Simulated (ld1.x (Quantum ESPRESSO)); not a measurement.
**Building the TM potential for Pu (Z = 94) (BLYP, fully relativistic).**

Input for ld1.x (Quantum ESPRESSO) 7.5:

```
&input
   title='Pu', zed=94., rel=2, dft='BLYP', iswitch=3,
   config='[Rn] 5f6 6d0 7s1 7p0', rel_dist='average',
   nld=7, rlderiv=3.85, eminld=-3.0, emaxld=5.0, deld=0.02
 /
 &inputp
   pseudotype=2, tm=.true., lloc=-1, rcloc=1.75,
   nlcc=.true., new_core_ps=.true.,
   file_pseudopw='Pu.UPF', file_wfcaegen='ae.wfc', file_wfcncgen='nc.wfc', file_beta='beta', file_chi='chi'
 /
4
7S  1  0   1.00   0.00  2.45  2.45  0.0
7P  2  1   0.00   0.00  3.15  3.15  0.0
6D  3  2   0.00   0.00  3.55  3.55  0.0
5F  4  3   6.00   0.00  1.30  1.30  0.0
 &test
   configts(1)='5f6 6d0 7s1 7p0'
 /
```

Command:

```bash
ld1.x < Pu.in > Pu.out
```

Output (shortened: banner, matrices, multipoles, cross overlaps and the repeated all-electron block are left out):

```
Program LD1 v.7.5
     --------------------------- All-electron run ----------------------------

     Pu
     dirac relativistic calculation

     atomic number is 94.00
     dft =BLYP   lsd =0 sic =0 latt =0  beta=0.20 tr2=1.0E-14
     Exchange-correlation= BLYP
                           (   1   3   1   3   0   0   0)
     mesh =1293 r(mesh) = 100.15362 a.u. xmin = -7.00 dx = 0.01250
     1 Ry =  13.60569312 eV, c = 137.03599908

     n l j   nl                  e(Ry)          e(Ha)          e(eV)
     Spin orbit split results
     1 0 0.5 1S 1( 2.00)     -8975.5757     -4487.7879   -122118.9287
     2 0 0.5 2S 1( 2.00)     -1690.2022      -845.1011    -22996.3728
     2 1 0.5 2P 1( 2.00)     -1630.4270      -815.2135    -22183.0897
     2 1 1.5 2P 1( 4.00)     -1316.8736      -658.4368    -17916.9775
     3 0 0.5 3S 1( 2.00)      -429.7897      -214.8948     -5847.5866
     3 1 0.5 3P 1( 2.00)      -402.7230      -201.3615     -5479.3254
     3 1 1.5 3P 1( 4.00)      -330.0590      -165.0295     -4490.6820
     4 0 0.5 4S 1( 2.00)      -111.0851       -55.5425     -1511.3894
     4 1 0.5 4P 1( 2.00)       -98.8338       -49.4169     -1344.7027
     4 1 1.5 4P 1( 4.00)       -79.6821       -39.8410     -1084.1296
     3 2 1.5 3D 1( 4.00)      -287.7668      -143.8834     -3915.2668
     3 2 2.5 3D 1( 6.00)      -273.2151      -136.6075     -3717.2803
     5 0 0.5 5S 1( 2.00)       -25.1157       -12.5578      -341.7161
     5 1 0.5 5P 1( 2.00)       -20.2874       -10.1437      -276.0240
     5 1 1.5 5P 1( 4.00)       -15.6313        -7.8156      -212.6741
     4 2 1.5 4D 1( 4.00)       -60.3469       -30.1734      -821.0614
     4 2 2.5 4D 1( 6.00)       -56.8526       -28.4263      -773.5184
     6 0 0.5 6S 1( 2.00)        -4.0279        -2.0140       -54.8028
     5 2 1.5 5D 1( 4.00)        -8.5982        -4.2991      -116.9838
     5 2 2.5 5D 1( 6.00)        -7.9071        -3.9535      -107.5810
     4 3 2.5 4F 1( 6.00)       -31.4111       -15.7056      -427.3700
     4 3 3.5 4F 1( 8.00)       -30.4835       -15.2418      -414.7496
     6 1 0.5 6P 1( 2.00)        -2.6413        -1.3206       -35.9365
     6 1 1.5 6P 1( 4.00)        -1.9140        -0.9570       -26.0411
     5 3 2.5 5F 1( 2.57)        -0.6176        -0.3088        -8.4032
     5 3 3.5 5F 1( 3.43)        -0.5428        -0.2714        -7.3855
     6 2 1.5 6D 1( 0.00)        -0.5221        -0.2611        -7.1040
     6 2 2.5 6D 1( 0.00)        -0.4833        -0.2417        -6.5762
     7 0 0.5 7S 1( 1.00)        -0.6598        -0.3299        -8.9765
     7 1 0.5 7P 1( 0.00)        -0.4256        -0.2128        -5.7911
     7 1 1.5 7P 1( 0.00)        -0.3577        -0.1788        -4.8665
     Averaged results
     1 0     1S 1( 2.00)     -8975.5757     -4487.7879   -122118.9287
     2 0     2S 1( 2.00)     -1690.2022      -845.1011    -22996.3728
     2 1     2P 1( 6.00)     -1421.3914      -710.6957    -19339.0149
     3 0     3S 1( 2.00)      -429.7897      -214.8948     -5847.5866
     3 1     3P 1( 6.00)      -354.2804      -177.1402     -4820.2298
     4 0     4S 1( 2.00)      -111.0851       -55.5425     -1511.3894
     4 1     4P 1( 6.00)       -86.0660       -43.0330     -1170.9873
     3 2     3D 1(10.00)      -279.0358      -139.5179     -3796.4749
     5 0     5S 1( 2.00)       -25.1157       -12.5578      -341.7161
     5 1     5P 1( 6.00)       -17.1833        -8.5917      -233.7907
     4 2     4D 1(10.00)       -58.2503       -29.1251      -792.5356
     6 0     6S 1( 2.00)        -4.0279        -2.0140       -54.8028
     5 2     5D 1(10.00)        -8.1835        -4.0917      -111.3421
     4 3     4F 1(14.00)       -30.8811       -15.4405      -420.1583
     6 1     6P 1( 6.00)        -2.1564        -1.0782       -29.3396
     5 3     5F 1( 6.00)        -0.5749        -0.2874        -7.8216
     6 2     6D 1( 0.00)        -0.4989        -0.2494        -6.7873
     7 0     7S 1( 1.00)        -0.6598        -0.3299        -8.9765
     7 1     7P 1( 0.00)        -0.3803        -0.1902        -5.1747

     final scf error:  4.7E-15 reached in  37 iterations

     Etot =  -59386.286854 Ry,  -29693.143427 Ha, -807991.594651 eV

     Ekin =   73807.365698 Ry,   36903.682849 Ha, 1004200.367907 eV
     Encl = -154237.382170 Ry,  -77118.691085 Ha,-2098506.489897 eV
     Eh   =   22043.152760 Ry,   11021.576380 Ha,  299912.371917 eV
     Exc  =    -999.423143 Ry,    -499.711571 Ha,  -13597.844578 eV

     normalization and overlap integrals

     s(1S/1S) =  1.000000  <r> =   0.0132  <r2> =    0.0002  r(max) =   0.0078
     s(2S/2S) =  1.000000  <r> =   0.0546  <r2> =    0.0036  r(max) =   0.0465
     s(2P/2P) =  1.000000  <r> =   0.0441  <r2> =    0.0025  r(max) =   0.0340
     s(2P/2P) =  1.000000  <r> =   0.0546  <r2> =    0.0036  r(max) =   0.0426
     s(3S/3S) =  1.000000  <r> =   0.1424  <r2> =    0.0234  r(max) =   0.1329
     s(3P/3P) =  1.000000  <r> =   0.1336  <r2> =    0.0210  r(max) =   0.1233
     s(3P/3P) =  1.000000  <r> =   0.1525  <r2> =    0.0271  r(max) =   0.1415
     s(4S/4S) =  1.000000  <r> =   0.3089  <r2> =    0.1079  r(max) =   0.2957
     s(4P/4P) =  1.000000  <r> =   0.3069  <r2> =    0.1074  r(max) =   0.2921
     s(4P/4P) =  1.000000  <r> =   0.3440  <r2> =    0.1344  r(max) =   0.3268
     s(3D/3D) =  1.000000  <r> =   0.1313  <r2> =    0.0202  r(max) =   0.1088
     s(3D/3D) =  1.000000  <r> =   0.1369  <r2> =    0.0219  r(max) =   0.1130
     s(5S/5S) =  1.000000  <r> =   0.6396  <r2> =    0.4575  r(max) =   0.6106
     s(5P/5P) =  1.000000  <r> =   0.6639  <r2> =    0.4951  r(max) =   0.6261
     s(5P/5P) =  1.000000  <r> =   0.7436  <r2> =    0.6208  r(max) =   0.7006
     s(4D/4D) =  1.000000  <r> =   0.3398  <r2> =    0.1331  r(max) =   0.3148
     s(4D/4D) =  1.000000  <r> =   0.3508  <r2> =    0.1416  r(max) =   0.3228
     s(6S/6S) =  1.000000  <r> =   1.4191  <r2> =    2.2523  r(max) =   1.2927
     s(5D/5D) =  1.000000  <r> =   0.8283  <r2> =    0.7795  r(max) =   0.7458
     s(5D/5D) =  1.000000  <r> =   0.8565  <r2> =    0.8337  r(max) =   0.7743
     s(4F/4F) =  1.000000  <r> =   0.3380  <r2> =    0.1335  r(max) =   0.2744
     s(4F/4F) =  1.000000  <r> =   0.3433  <r2> =    0.1377  r(max) =   0.2778
     s(6P/6P) =  1.000000  <r> =   1.5933  <r2> =    2.8598  r(max) =   1.4109
     s(6P/6P) =  1.000000  <r> =   1.8527  <r2> =    3.8754  r(max) =   1.6188
     s(5F/5F) =  1.000000  <r> =   1.3937  <r2> =    2.4708  r(max) =   0.9819
     s(5F/5F) =  1.000000  <r> =   1.4537  <r2> =    2.7208  r(max) =   1.0067
     s(6D/6D) =  1.000000  <r> =   3.0078  <r2> =   10.6454  r(max) =   2.3261
     s(6D/6D) =  1.000000  <r> =   3.1811  <r2> =   11.9042  r(max) =   2.4454
     s(7S/7S) =  1.000000  <r> =   3.7685  <r2> =   15.9163  r(max) =   3.3009
     s(7P/7P) =  1.000000  <r> =   4.6653  <r2> =   24.4773  r(max) =   4.0318
     s(7P/7P) =  1.000000  <r> =   5.3137  <r2> =   31.6795  r(max) =   4.6842

     ------------------------ End of All-electron run ------------------------

     --------------------- Generating NC pseudopotential ---------------------

      Generating local potential from pseudized AE potential:
      Matching radius rcloc =   1.7500

      Local pseudo, rcloc= 1.745 Estimated cut-off energy=     8.12 Ry

      Computing core charge for nlcc:

       r > 2.39 : true rho core
      Core charge pseudized with two Bessel functions
      Integrated core pseudo-charge :  11.16

     Fully relativistic calculation: |psi|^2

     Wfc 7S LC norm =  0.99995759 SC norm =  0.00004095 missing  0.00000145

     Wfc 7P LC norm =  0.99997292 SC norm =  0.00002691 missing  0.00000017

     Wfc 7P LC norm =  0.99997829 SC norm =  0.00001923 missing  0.00000249

     Wfc 6D LC norm =  0.99993473 SC norm =  0.00006524 missing  0.00000003

     Wfc 6D LC norm =  0.99994249 SC norm =  0.00005534 missing  0.00000217

     Wfc 5F LC norm =  0.99966429 SC norm =  0.00033571 missing  0.00000000

     Wfc 5F LC norm =  0.99968423 SC norm =  0.00031557 missing  0.00000021

      Wfc   7S  rcut= 2.476  Using Troullier-Martins method

      Wfc   7P  rcut= 3.179  Using Troullier-Martins method

      Wfc   7P  rcut= 3.179  Using Troullier-Martins method

      Wfc   6D  rcut= 3.514  Using Troullier-Martins method

      Wfc   6D  rcut= 3.514  Using Troullier-Martins method

      Wfc   5F  rcut= 1.293  Using Troullier-Martins method

      Wfc   5F  rcut= 1.293  Using Troullier-Martins method

     ------------------- End of pseudopotential generation -------------------

     Computing logarithmic derivative in   3.85926
     Computing logarithmic derivative in   3.85926
     Computing the partial wave expansion
     R is outside the sphere for l=    0 j= 0.50
     R is outside the sphere for l=    1 j= 0.50
     R is outside the sphere for l=    1 j= 1.50
     R is outside the sphere for l=    2 j= 1.50
     R is outside the sphere for l=    2 j= 2.50
     R is outside the sphere for l=    3 j= 2.50
     R is outside the sphere for l=    3 j= 3.50

     ---------------------- Testing the pseudopotential ----------------------

     Pu
     dirac relativistic calculation

     atomic number is 94.00   valence charge is  8.00
     dft =BLYP   lsd =0 sic =0 latt =0  beta=0.20 tr2=1.0E-14
     mesh =1293 r(mesh) = 100.15362 xmin = -7.00 dx = 0.01250

     n l  j  nl             e AE (Ry)       e PS (Ry)    De AE-PS (Ry)
     4 3 2.5 5F   1( 2.57)       -0.61762       -0.61747       -0.00016
     4 3 3.5 5F   1( 3.43)       -0.54282       -0.54283        0.00001
     3 2 1.5 6D   1( 0.00)       -0.52213       -0.52213       -0.00000
     3 2 2.5 6D   1( 0.00)       -0.48334       -0.48334        0.00000
     1 0 0.5 7S   1( 1.00)       -0.65976       -0.65976       -0.00000
     2 1 0.5 7P   1( 0.00)       -0.42564       -0.42564       -0.00000
     2 1 1.5 7P   1( 0.00)       -0.35768       -0.35768       -0.00000

     eps = 5.5E-15  iter = 13

     Etot =  -59386.286854 Ry,  -29693.143427 Ha, -807991.594651 eV
     Etotps =   -42.236080 Ry,     -21.118040 Ha,    -574.651145 eV

     Ekin =      73.640663 Ry,      36.820331 Ha,    1001.932256 eV
     Encl =     -98.267958 Ry,     -49.133979 Ha,   -1337.003685 eV
     Ehrt =      27.046354 Ry,      13.523177 Ha,     367.984390 eV
     Ecxc =     -21.451772 Ry,     -10.725886 Ha,    -291.866224 eV
     (Ecc =     -11.783870 Ry,      -5.891935 Ha,    -160.327714 eV)
     Epseu=     -23.203366 Ry,     -11.601683 Ha,    -315.697883 eV

     ---------------------- End of pseudopotential test ----------------------
```

Note: ghost states, extra bound levels that the all-electron valence spectrum of the same l lacks: s at -88.0 eV, p1/2 at -58.9 eV, p3/2 at -35.1 eV, s at -5.2 eV. A true bound ghost makes a file unfit for plane-wave use.

Generation and configuration tests took about 3.2 s on one core of a shared server CPU.
